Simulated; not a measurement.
Spin states of germylsilane, started from a rough parent molecule geometry. Each multiplicity (1, 3) was relaxed separately from this start (or a copy with other small noise):

```xyz
8

Si    -1.2077     0.1085     0.0357
Ge     1.1079    -0.0775    -0.0468
H     -1.7906    -0.7360     1.0674
H     -1.5747     1.5238     0.2831
H     -1.7843    -0.2840    -1.2954
H      1.6107    -1.4409    -0.5393
H      1.8501     0.8868    -0.8625
H      1.7885     0.0191     1.3579
```

Charge 0. Energies are electronic, without zero-point terms. Runs at multiplicity 5 are not shown (unconverged, doubtful or too high), so this orders the listed states alone. The multiplicity alone is fixed; the spatial state is the one that the search reached.

Results with PBE0/def2-TZVP (unrestricted):

```
state    ΔE (kcal/mol)  <S²>  point group                                                             bonding                                                                Hessian
-------  -------------  ----  -----------  ------------------------------------------------------------------  ---------------------------------------------------------------------
singlet            0.0  0.00          C3v                                                          same bonds                                                                minimum
triplet           73.0  2.01           Cs  separated H3Si + GeH3 (closest contact H···H 3.8 Å), [GeH3].[SiH3]  very flat minimum (lowest mode 18 cm⁻¹; its symmetry is not resolved)
```

- singlet: Bond lengths (Å): Si1–Ge2 2.379, Si1–H3 1.487, Si1–H4 1.487, Si1–H5 1.487, Ge2–H6 1.538, Ge2–H7 1.538, Ge2–H8 1.538; angles (°): Ge2–Si1–H3 110.1, Ge2–Si1–H4 110.1, Ge2–Si1–H5 110.1, H3–Si1–H4 108.8, H3–Si1–H5 108.8, H4–Si1–H5 108.8, Si1–Ge2–H6 110.6, Si1–Ge2–H7 110.6 (the first ones only).
- triplet: Bond lengths (Å): Si1–H3 1.486, Si1–H4 1.487, Si1–H5 1.486, Ge2–H6 1.539, Ge2–H7 1.539, Ge2–H8 1.539; angles (°): H3–Si1–H4 111.2, H3–Si1–H5 111.4, H4–Si1–H5 111.2, H6–Ge2–H7 111.2, H6–Ge2–H8 111.3, H7–Ge2–H8 111.3; closest contact between the pieces: H3···H8 3.75.

triplet: Which piece holds the spin is not read from the run.
triplet: Distances between the pieces and their soft modes are only loosely converged.
